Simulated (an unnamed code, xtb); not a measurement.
# Relative energy of two isomers of C5H3NO2

We compare X, `O=C=Cc1ncco1`, a singlet, with Y, `N#CC1=CCOC1=O`, a singlet. Both are isolated molecules in the gas phase, relaxed with r2SCAN-D4/def2-SVP, each in the lowest conformer that the search found.

X (Å):

```tsv
atom	x (Å)	y (Å)	z (Å)
C	1.5819	0.1633	-2.0176
C	1.3663	-0.4744	-0.8702
C	0.5718	0.1044	0.1858
C	-0.6381	1.3003	1.4532
C	-0.3670	0.1478	2.1285
N	-0.0329	1.2609	0.2131
O	1.7888	0.6925	-3.0291
O	0.4148	-0.6309	1.3158
H	1.8143	-1.4636	-0.7478
H	-1.2293	2.1556	1.7788
H	-0.6169	-0.2624	3.1027
```

Y (Å):

```yaml
atoms:
  - { symbol: C, position_ang: [0.0716, 1.0138, 0.5466] }
  - { symbol: C, position_ang: [-0.0792, -0.3512, 0.8985] }
  - { symbol: C, position_ang: [-0.2234, -1.4196, 0.0877] }
  - { symbol: C, position_ang: [-0.3452, -2.6380, 0.9367] }
  - { symbol: C, position_ang: [-0.1002, -0.8263, 2.3251] }
  - { symbol: N, position_ang: [0.1962, 2.1385, 0.2701] }
  - { symbol: O, position_ang: [-0.2602, -2.1862, 2.2769] }
  - { symbol: O, position_ang: [-0.0030, -0.2029, 3.3388] }
  - { symbol: H, position_ang: [-0.2501, -1.4228, -1.0036] }
  - { symbol: H, position_ang: [-1.3075, -3.1613, 0.7832] }
  - { symbol: H, position_ang: [0.4624, -3.3677, 0.7406] }
```

Quicker runs give these differences E(Y) − E(X): GFN2-xTB +11.8 kcal/mol; HF/STO-3G −24.4 kcal/mol (at GFN2-xTB geometries); r2SCAN-D4/def2-SVP//GFN2-xTB −7.7 kcal/mol.

Which of the two would you expect CCSD(T)/def2-SVP + ΔMP2/def2-TZVPP electronic energies to favour?

Structure Y; the calculation gives E(Y) − E(X) = −15.8 kcal/mol.

Level by level:

| level | geometry | E(Y) − E(X) (kcal/mol) | departure from the last row (kcal/mol) | job, with rough time for the two |
| --- | --- | --- | --- | --- |
| GFN2-xTB | GFN2-xTB | +11.8 | +27.5 | optimisation |
| HF/STO-3G | GFN2-xTB | −24.4 | −8.7 | single point, 0.73 s |
| r2SCAN-D4/def2-SVP//GFN2-xTB | GFN2-xTB | −7.7 | +8.1 | single point, 4.7 s |
| r2SCAN-D4/def2-SVP | r2SCAN-D4/def2-SVP | −7.2 | +8.5 | optimisation, 50 s |
| HF/def2-SVP | r2SCAN-D4/def2-SVP | −18.8 | −3.0 | part of the CCSD(T) run |
| MP2/def2-SVP | r2SCAN-D4/def2-SVP | −14.2 | +1.6 | part of the CCSD(T) run |
| CCSD(T)/def2-SVP | r2SCAN-D4/def2-SVP | −15.9 | −0.2 | single point |
| CCSD(T)/def2-SVP + ΔMP2/def2-TZVPP | r2SCAN-D4/def2-SVP | −15.8 |  | single point, 85 s |

As drawn, Y has 1 C≡N, 2 C–C, 2 C–O in place of 2 C∷N, 1 C∷C, 2 C∷O (∷ is an aromatic bond). Structure X has a 5-membered ring (with an aromatic ring), Y a 5-membered ring.

GFN2-xTB puts the two in the other order. The largest departure from CCSD(T)/def2-SVP + ΔMP2/def2-TZVPP is that of GFN2-xTB, 27.5 kcal/mol. The last row adds to CCSD(T) the change of the MP2 difference between the two basis sets, here +0.2 kcal/mol.

With thermal terms from frequencies at re-optimised GFN2-xTB minima (ideal gas, soft modes damped towards free rotors, one conformer each, 298.15 K, 1 atm): on the last row, ΔE + ΔZPE = −15.8, ΔH = −15.8, ΔG = −15.6 kcal/mol.

The correlated steps freeze 8 core orbitals. Run with the unnamed code, xtb 6.7.1; the last row on 2 threads of Intel(R) Xeon(R) Processor @ 2.70GHz on a shared host.
